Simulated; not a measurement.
C7H8O2S, SMILES `CS(=O)(=O)c1ccccc1`. Total charge 0; spin multiplicity 1. Geometry: relaxed with PBE0-D4/def2-TZVP. It is one conformer, not always the lowest.

```xyz
18

C     0.619   -1.134   -2.340
S     1.307   -1.236   -0.711
O     1.104   -2.577   -0.237
O     2.626   -0.666   -0.761
C     0.277   -0.155    0.237
C     0.620    1.184    0.349
C    -0.195    2.028    1.086
C    -1.336    1.529    1.701
C    -1.663    0.185    1.590
C    -0.855   -0.667    0.855
H     0.682   -0.106   -2.693
H    -0.413   -1.482   -2.317
H     1.228   -1.789   -2.964
H     1.527    1.544   -0.120
H     0.064    3.075    1.188
H    -1.969    2.192    2.279
H    -2.547   -0.202    2.083
H    -1.077   -1.724    0.773
```

Q: What is the dipole moment at ωB97M-V/def2-TZVPP? (Estimate.)

A: The calculation gave: 4.91 D, with components (-3.90, 2.87, -0.85) D in this frame, pointing from negative to positive charge.

Q: And with PBE, r2SCAN, B3LYP? (Estimate.)

A: The calculation gave: PBE 4.62 D, r2SCAN 4.78 D, B3LYP 4.90 D.

Q: Give the Mulliken charges with ωB97M-V, B3LYP, PBE in def2-TZVPP. (Best estimate.)

A: Computed: 
```
atom  ωB97M-V  B3LYP    PBE
  C1    -0.35  -0.30  -0.29
  S2     0.82   0.80   0.66
  O3    -0.47  -0.47  -0.40
  O4    -0.47  -0.47  -0.40
  C5    -0.09  -0.03   0.03
  C6    -0.11  -0.14  -0.13
  C7    -0.11  -0.12  -0.11
  C8    -0.09  -0.11  -0.09
  C9    -0.11  -0.12  -0.11
 C10    -0.11  -0.14  -0.13
 H11     0.14   0.12   0.12
 H12     0.14   0.12   0.12
 H13     0.15   0.13   0.13
 H14     0.14   0.15   0.13
 H15     0.13   0.14   0.12
 H16     0.13   0.14   0.12
 H17     0.13   0.14   0.12
 H18     0.14   0.15   0.13
```

B3LYP here is the variant with VWN-RPA as its local correlation; programs differ in this.

Wall times of runs on this molecule (18 atoms): PBE0-D4/def2-TZVPP single point, 2.9 s; B97M-V/def2-TZVPP single point, 3.5 s; wB97M-V/def2-TZVPP single point, 3.9 s; PBE0-D4/def2-TZVP relaxation, 11 s. They ran on one NVIDIA H100 GPU, with 4 threads of AMD EPYC 7R13. The hosts and some GPUs were shared, so the times are rough. The program was a development build.
